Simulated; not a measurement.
Reaction (redistribution): `CC(Cl)[SiH2]O` + `F/C=C/[SiH3]` → `O[SiH2]/C=C/F` + `CC([SiH3])Cl`

Gas-phase electronic energies from the program, PBE0-D4/def2-TZVP geometries. CBS: MP2 limit from def2 TZ/QZ plus the TZ coupled-cluster correction, frozen cores. Double bonds are as drawn, so ΔE can hold a change between cis and trans. DFT in def2-TZVPP. Each species was taken in one conformer, which may not be the lowest.

`CC(Cl)[SiH2]O`:

Cartesian coordinates in Å:
```
C 1.150 0.488 -1.134
C 0.315 -0.486 -0.335
Cl 1.340 -1.340 0.888
Si -1.081 0.305 0.658
O -1.856 -0.809 1.582
H 1.975 -0.016 -1.642
H 1.569 1.268 -0.494
H 0.525 0.968 -1.893
H -0.074 -1.281 -0.976
H -2.103 0.860 -0.263
H -0.466 1.393 1.465
H -1.294 -1.349 2.143
```

`F/C=C/[SiH3]`:

Z-matrix (Å, degrees):
```
Si
C 1 1.852
H 1 1.487 2 110.8
H 1 1.487 2 108.6 3 120.1
H 1 1.487 2 110.8 3 -119.8
C 2 1.322 1 121.1 3 -120.1
H 2 1.087 1 121.3 3 59.9
F 6 1.336 2 122.8 1 -180.0
H 6 1.086 2 125.9 1 0.0
```

`O[SiH2]/C=C/F`:

Cartesian coordinates in Å:
```
O 0.196 1.841 -0.463
Si -0.504 0.441 -0.986
C -0.094 -0.961 0.149
C 0.774 -0.809 1.135
F 1.096 -1.796 1.976
H -0.272 2.344 0.203
H 0.032 0.190 -2.345
H -1.985 0.583 -1.062
H -0.555 -1.938 0.026
H 1.312 0.105 1.368
```

`CC([SiH3])Cl`:

Z-matrix (Å, degrees):
```
C
C 1 1.514
H 1 1.092 2 111.1
H 1 1.092 2 111.2 3 120.6
H 1 1.094 2 109.7 3 -119.7
Si 2 1.890 1 114.3 3 -178.0
Cl 2 1.802 1 110.2 3 -57.9
H 2 1.092 1 110.4 3 57.7
H 6 1.490 2 108.9 1 -59.7
H 6 1.484 2 108.8 1 59.4
H 6 1.483 2 110.0 1 -179.6
```

```json
{"level": "PBE-D4", "ΔE (kcal/mol)": "1.8"}
{"level": "BHLYP-D4", "ΔE (kcal/mol)": "1.5"}
{"level": "PBE-QIDH", "ΔE (kcal/mol)": "1.6"}
{"level": "CAM-B3LYP", "ΔE (kcal/mol)": "1.5"}
{"level": "MP2/def2-SVP", "ΔE (kcal/mol)": "1.2"}
{"level": "HF/def2-TZVPP", "ΔE (kcal/mol)": "1.2"}
{"level": "CCSD/def2-TZVPP", "ΔE (kcal/mol)": "1.4"}
{"level": "CCSD/CBS(def2)", "ΔE (kcal/mol)": "1.5"}
```

Question: What does CCSD(T)/CBS give? (Estimate.)

Answer: Computed: +1.6 kcal/mol. The listed levels differ from it by 0.2, -0.1, 0.0, -0.1, -0.4, -0.4, -0.2, -0.1 kcal/mol.

Largest T1 diagnostic among the species: 0.012.

Leaving LDA and LC-ωPBE aside and taking each functional with its dispersion term where it has one, the values, not all of them listed here, spread over 0.4 kcal/mol, from BHLYP-D4 to B97M-V.

CCSD(T)/CBS has its own doubt, a few kJ/mol and more with outer-core shells, so smaller differences from it don't rank the levels.

Wall-clock times of runs on species here (9 to 12 atoms): LC-wPBE/def2-TZVPP single point (4 runs), 1.9 to 2.8 s each; PBE0-D4/def2-TZVPP single point (4 runs), 2 to 3.3 s each; BHLYP-D4/def2-TZVPP single point (4 runs), 2.2 to 3.4 s each; B97M-V/def2-TZVPP single point (4 runs), 7 to 11 s each; PBE0-D4/def2-TZVP relaxation (4 runs), 20 to 40 s each; PBE0-D4/def2-TZVP vibrational analysis (4 runs), 1.7 to 3.5 min each. They ran on 2 to 4 threads of Arm Neoverse V1 or Arm Neoverse V2. The hosts were shared with other jobs. The program was a development build.
